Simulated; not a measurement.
All-electron atom: Ar I in [Ar] (the NIST ground configuration). All-electron calculation, non-relativistic Kohn-Sham, PBEsol, spin-polarised, spherical densities, point nucleus. Program: a radial shooting solver on a logarithmic mesh with Libxc functionals.

Local quantities along the radius. ELF = 1/(1 + alpha^2) is the electron localisation function; alpha = (tau - tau_W)/tau_unif compares the Pauli kinetic energy density with that of the uniform gas (summed over spins); s = |grad rho|/(2 (3 pi^2)^(1/3) rho^(4/3)) is the reduced gradient; -r V(r) is the screened charge that the Kohn-Sham potential of spin up presents (atomic units).

r (bohr)	ELF	alpha	s	-r V(r)
0.002787	1.000	0.01110	0.3846	17.87
0.003543	1.000	0.01151	0.3880	17.82
0.004541	1.000	0.01208	0.3926	17.77
0.005772	1.000	0.01282	0.3983	17.70
0.007338	1.000	0.01384	0.4057	17.61
0.009403	1.000	0.01530	0.4156	17.50
0.01195	1.000	0.01733	0.4280	17.36
0.0152	1.000	0.02032	0.4443	17.18
0.01947	0.999	0.02507	0.4666	16.95
0.02476	0.999	0.03254	0.4952	16.66
0.03147	0.998	0.04535	0.5332	16.31
0.04033	0.995	0.07019	0.5859	15.87
0.05127	0.986	0.1197	0.6532	15.35
0.0657	0.947	0.2361	0.7393	14.72
0.08352	0.795	0.5074	0.8204	14.00
0.1062	0.459	1.085	0.8273	13.17
0.1361	0.250	1.733	0.6359	12.19
0.173	0.317	1.467	0.3709	11.18
0.2199	0.594	0.8259	0.2959	10.10
0.2818	0.804	0.4930	0.3889	8.908
0.3582	0.858	0.4067	0.5616	7.739
0.4554	0.785	0.5237	0.8143	6.601
0.5835	0.339	1.395	1.079	5.453
0.7418	0.098	3.029	0.7145	4.367
0.943	0.391	1.248	0.2436	3.523
1.208	0.828	0.4551	0.3764	2.645
1.536	0.876	0.3770	0.6220	1.892
1.953	0.821	0.4672	0.9439	1.307
2.503	0.642	0.7463	1.480	0.8772
3.181	0.325	1.442	2.447	0.5731
4.044	0.079	3.404	4.455	0.4092
5.183	0.009	10.69	9.673	0.2906

On this mesh the ELF has minima near r = 0.14, 0.74 bohr, which separate the shells, and maxima near 0.36 (0.86), 1.5 (0.88).

Run time: the calculation behind this needed 0.17 s (wall time) on one thread of Arm Neoverse N1. The host was shared with other jobs.
